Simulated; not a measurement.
Reactions of `CCC(C)F`.

Isolated molecules relaxed with PBE0-D4/def2-TZVP; ΔE leaves out vibrations. CCSD(T)/CBS is the MP2 limit (def2-TZVPP, def2-QZVPP) plus CCSD(T) − MP2 in def2-TZVPP, frozen cores. This one scheme is used for every species. DFT in def2-TZVPP. B3LYP here is the variant with VWN-RPA as its local correlation; programs differ in this. def2 core potentials past Kr. For Br, Ga, Sn outer-core shells are correlated without core-valence functions, which leaves a few kJ/mol of doubt a bond. Scalar relativity is left out up to krypton. One conformer a species, not always the lowest.

```
                                                reaction  PBE0-D4 (eV)  ωB97M-V (eV)  PBE-D4 (eV)  B3LYP-D4 (eV)
   `CCC(C)F` + `OC1N[SiH2]1` → `CN1[SiH2]C1O` + `CC(C)F`          0.14          0.20         0.10           0.11
               `CCC(C)F` + silanol → `CCO[SiH3]` + `CCF`          0.58          0.60         0.56           0.52
           `CCC(C)F` + CH₃NH₂ → ethylmethylamine + `CCF`          0.36          0.39         0.35           0.34
      `CCC(C)F` + `N[SiH](N)S` → `C[Si](N)(N)S` + `CCCF`         -0.32         -0.31        -0.32          -0.32
             `CCC(C)F` + `CC=S` → `CC(=S)C(C)F` + ethane         -0.14         -0.12        -0.15          -0.14
                       `CCC(C)F` + NH₃ → `CCC(C)N` + H–F          0.08          0.13         0.10           0.15
  `CCC(C)F` + `[OH][Sn][Br]` → `C[O][Sn][Br]` + `CC(C)F`          0.44          0.45         0.40           0.36
`CCC(C)F` + `O=[CH][GaH2]` → `[CH3][GaH][CH]=O` + `CCCF`         -0.18         -0.16        -0.19          -0.19
                      `CCC(C)F` + HCl → `CC(F)CCl` + CH₄          0.16          0.15         0.12           0.12
                 `CCC(C)F` + `OCO` → `CC(F)OCO` + ethane          0.04          0.02         0.02           0.00
```

Question: Give the CCSD(T)/CBS values in the same order. (Best estimate.)

Answer: The calculation gave: 0.20, 0.63, 0.40, -0.30, -0.10, 0.03, 0.47, -0.21, 0.17, 0.08 eV.

Largest T1 diagnostic: 0.017, for `O=[CH][GaH2]`.

Wall-clock times of runs on species here (2 to 16 atoms): PBE-D4/def2-TZVPP single point (27 runs), 0.2 to 4.1 s each on 2 to 4 threads, plus one NVIDIA H100 GPU for 2 of the runs; PBE0-D4/def2-TZVP vibrational analysis (22 runs), 1.2 s to 4.3 min each on 2 to 4 threads. They ran on various AMD EPYC, Arm Neoverse and Intel Xeon processors (where recorded). Some hosts and some GPUs were shared, so the times are rough. The program was a development build.
